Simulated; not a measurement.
`CBN(C)C` + `NCS` → `CBSCN` + dimethylamine  (ligand exchange at a B–N bond)

Program: an electronic-structure code. Geometries: PBE0-D4/def2-TZVP. ΔE: electronic, gas phase. CCSD(T)/CBS is the MP2 limit (def2-TZVPP, def2-QZVPP) plus CCSD(T) − MP2 in def2-TZVPP, frozen cores. Functionals use def2-TZVPP. One conformer a species, not always the lowest.

`CBN(C)C`:

Z-matrix (Å, degrees):
```
C
B 1 1.570
H 1 1.092 2 116.7
H 1 1.096 2 109.5 3 122.6
H 1 1.096 2 109.5 3 -122.6
N 2 1.395 1 125.7 3 0.3
H 2 1.204 1 118.8 3 -179.8
C 6 1.444 2 125.5 1 0.0
C 6 1.445 2 122.2 1 -180.0
H 8 1.087 6 110.9 2 0.0
H 8 1.097 6 110.8 2 120.4
H 8 1.097 6 110.8 2 -120.4
H 9 1.089 6 109.8 2 -0.0
H 9 1.097 6 111.0 2 120.3
H 9 1.097 6 111.0 2 -120.3
```

`NCS`:

```xyz
8

N     0.702   -0.816   -0.370
C    -0.332    0.191   -0.330
S    -1.377    0.063    1.144
H     1.218   -0.759   -1.241
H     1.360   -0.691    0.389
H    -1.013    0.027   -1.167
H     0.016    1.230   -0.392
H    -0.573    0.756    1.967
```

`CBSCN`:

Cartesian coordinates in Å:
```
C -1.190 -1.242 -1.814
B -0.554 -0.666 -0.511
S -0.544 1.072 -0.184
C 0.357 1.187 1.433
N 1.767 0.980 1.402
H -1.617 -0.495 -2.484
H -1.972 -1.965 -1.555
H -0.438 -1.816 -2.369
H -0.052 -1.390 0.307
H -0.110 0.465 2.100
H 0.135 2.189 1.802
H 2.228 1.636 0.785
H 1.991 0.045 1.088
```

`CNC`:

Cartesian coordinates in Å:
```
C 0.012 0.230 1.186
N -0.239 -0.664 0.080
C -0.100 -0.017 -1.204
H -0.049 -0.317 2.129
H -0.757 1.009 1.207
H 0.991 0.737 1.142
H 0.385 -1.459 0.133
H -0.875 0.748 -1.312
H -0.242 -0.745 -2.006
H 0.875 0.478 -1.355
```

| level | ΔE (kJ/mol) |
| --- | --- |
| ωB97X-V | 33.6 |
| SCS-MP2/def2-TZVPP | 36.6 |

**Question.** What does CCSD(T)/CBS give? (Best estimate.)

**Answer.** The calculation gave: +36.1 kJ/mol. The listed levels differ from it by -2.5, 0.5 kJ/mol.

Largest T1 diagnostic among the species: 0.013.

From PBE to PBE0 (25 % exact exchange), in def2-TZVPP and without D4, ΔE moves by +3.3 kJ/mol.

CCSD(T)/CBS has its own doubt, a few kJ/mol and more with outer-core shells, so smaller differences from it don't rank the levels.

Wall times of runs on species here (8 to 15 atoms): PBE0-D4/def2-TZVPP single point (4 runs), 1.8 to 5.5 s each on 2 to 4 threads; MP2/def2-QZVPP single point (4 runs), 7 to 21 s each on 2 to 4 threads, plus one NVIDIA H100 GPU for one of the runs; CCSD(T)/def2-TZVPP single point (4 runs), 10 s to 2.8 min each on 2 to 4 threads, plus one NVIDIA H100 GPU for one of the runs; PBE0-D4/def2-TZVP vibrational analysis (3 runs), 53 s to 2.1 min each on 2 threads, plus one NVIDIA H100 GPU for one of the runs. The processor was Arm Neoverse V2 (where recorded). Some hosts and some GPUs were shared, so the times are rough. The program was a development build.
